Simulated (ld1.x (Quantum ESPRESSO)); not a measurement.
**Varying the ultrasoft potential for plutonium (Pu)**

Base potential:

plutonium (Pu), ultrasoft, made with ld1.x (Quantum ESPRESSO) 7.5 (PBE, scalar-relativistic). Core [Xe] 4f14 5d10, reference 5f6 6s2 6p6 6d1 7s1 7p0. Waves: 6s (bound): rcut 2.15, rcutus 2.30 bohr; 7s (bound): rcut 2.15, rcutus 2.30 bohr; 6p (bound): rcut 2.45, rcutus 2.80 bohr; 7p (bound, empty): rcut 2.45, rcutus 2.80 bohr; 6d (bound): rcut 3.95, rcutus 4.30 bohr; 6d channel at 4.05 Ry: rcut 3.95, rcutus 4.30 bohr; 5f (bound): rcut 1.15, rcutus 1.60 bohr; 5f channel at 2.05 Ry: rcut 1.15, rcutus 1.60 bohr. Local part: all-electron potential smoothed inside 2.40 bohr (lloc = -1). Core correction: none. Augmentation charge: PSQ, radius 0.95 bohr.

Cutoffs, loose and tight: the cutoffs (Ry, on a coarse ladder) from which the occupation-weighted sum of valence levels, in a spherical-Bessel basis at the reference potential, stays within 10 and 1 mRy of its value at 400 Ry. They do not see the model core or the augmentation charge, which bear on the density cutoff. Test errors are all-electron minus pseudo excitation energies from the reference, over the configurations 5f6 6s2 6p6 6d0 7s2 7p0; 5f6 6s2 6p6 6d0 7s1 7p0; 5f6 6s2 6p6 6d0 7s0 7p0; 5f4 6s2 6p6 6d0 7s0 7p0; 5f6 6s2 6p5 6d0 7s2 7p0; 5f6 6s2 6p6 6d1 7s0 7p0; 5f5 6s2 6p6 6d0 7s0 7p0. A dash means not determined; rows that change the core or the reference have their own tests. The largest error is taken over the tests solved by every variant that gives reliable tests at all: 5f6 6s2 6p6 6d0 7s0 7p0; 5f6 6s2 6p6 6d0 7s1 7p0; 5f6 6s2 6p6 6d0 7s2 7p0.

Cutoffs are not given where the Bessel-basis levels miss the radial ones by over 6 mRy, ghosts where they miss by over 20 mRy; a channel whose overlap is not positive is not tested.

A file whose overlap is not positive is unfit for use, and its test errors describe a broken file.

| change | outcome | cutoff, loose | cutoff, tight | bound ghosts | largest test error (meV) |
| --- | --- | --- | --- | --- | --- |
| base | generated, overlap not positive | – | – | not determined (overlap not positive) | +483 |
| local potential all-electron potential smoothed inside 3.65 bohr (lloc = -1) | generated | 55 Ry | 90 Ry | none | +467 |
| waves 6s (bound): rcut 2.15, rcutus 2.92 bohr; 7s (bound): rcut 2.15, rcutus 2.92 bohr | generated, overlap not positive | – | – | not determined (overlap not positive) | test run stopped at test 1 of 7 (negative rho) |
| waves 5f (bound): rcut 1.15, rcutus 1.38 bohr; 5f channel at 2.05 Ry: rcut 1.15, rcutus 1.38 bohr | failed: chargeps: negative rho | – | – | – | – |
| local potential all-electron potential smoothed inside 2.22 bohr (lloc = -1) | generated, overlap not positive | – | – | not determined (overlap not positive) | +484 |
| reference 5f6 6s2 6p6 6d0 7s2 7p0 | generated, overlap not positive | – | – | not determined (overlap not positive) | +86 over the solved tests; test run stopped at test 4 of 7 (negative rho) |
| wave 5f channel at 2.05 Ry: rcut 1.15, rcutus 1.60 bohr becomes 5f channel at 0.55 Ry: rcut 1.15, rcutus 1.60 bohr | generated, overlap not positive | – | – | not determined (overlap not positive) | +475 |
| core [Xe] 4f14, valence charge 26; reference 5d10 5f6 6s2 6p6 6d0 7s1.5 7p0; waves now 6s (bound): rcut 2.20, rcutus 2.70 bohr; 7s (bound): rcut 2.20, rcutus 2.70 bohr; 6p (bound): rcut 2.35, rcutus 3.05 bohr; 7p (bound): rcut 2.35, rcutus 3.05 bohr; 5d (bound): rcut 1.45, rcutus 1.60 bohr; 6d (bound): rcut 1.45, rcutus 1.60 bohr; 5f (bound): rcut 1.25, rcutus 1.35 bohr; 5f channel at 2.05 Ry: rcut 1.25, rcutus 1.35 bohr; local potential all-electron potential smoothed inside 2.00 bohr (lloc = -1); core correction a·sin(br)/r model core, default radius (core density twice the valence density); augmentation PSQ, radius 1.10 bohr | failed: chargeps: negative rho | – | – | – | – |
| core correction a·sin(br)/r model core inside 0.78 bohr | generated, overlap not positive | – | – | not determined (overlap not positive) | -278 |
| functional LDA (PZ) | generated, overlap not positive | – | – | not determined (overlap not positive) | +269 |

Run times: 10 timed runs behind this (2 unconverged or failed) lasted 0.23 to 3.8 s of wall time each (median 2.6 s), on one thread (processor not recorded).
